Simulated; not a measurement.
A made-up structure of CH5BOSi, singlet:

B1  (-0.184, 1.278, -1.001)
C2  (0.507, -0.246, -0.972)
Si3  (0.291, -1.219, 0.670)
O4  (-0.589, -0.590, 2.125)
H5  (-0.122, 2.084, -2.072)
H6  (-0.844, 1.756, 0.084)
H7  (1.111, -0.735, -1.906)
H8  (0.825, -2.731, 1.074)
H9  (-0.995, 0.403, 1.997)
(Å)

It is relaxed with PBE-D4/def2-SVP and then PBE0-D4/def2-TZVP. Atoms count as bonded within 1.22 times the sum of their covalent radii (H–H: 0.88 Å). The end point is not checked to be a true minimum.

Task: Does its bonding change? (Judge from chemistry; the calculation decides.)

Result: Computed: No: no bond forms or breaks.

Where it ends: The first stage lowers the energy by 1.88 eV in 6 steps. It ends as CH₅BOSi ([BH2][CH][SiH][OH]):
B1  (-0.164, 1.141, -0.893)
C2  (0.453, -0.220, -0.868)
Si3  (0.260, -1.089, 0.598)
O4  (-0.526, -0.526, 1.897)
H5  (-0.109, 1.861, -1.850)
H6  (-0.754, 1.568, 0.075)
H7  (0.992, -0.657, -1.702)
H8  (0.737, -2.438, 0.959)
H9  (-0.889, 0.361, 1.783)
(Å)

Labels in which every atom is bracketed show which atoms are joined, not bond orders.

For scale, one of the runs: PBE0-D4/def2-TZVP relaxation, 160 basis functions, launched by `dft run in.yaml --threads 2 --pin off --events-out ev --progress --plain --max-ram 4352MiB`. The run took about 28 s on 2 CPU threads of an Arm Neoverse V1 (shared host).
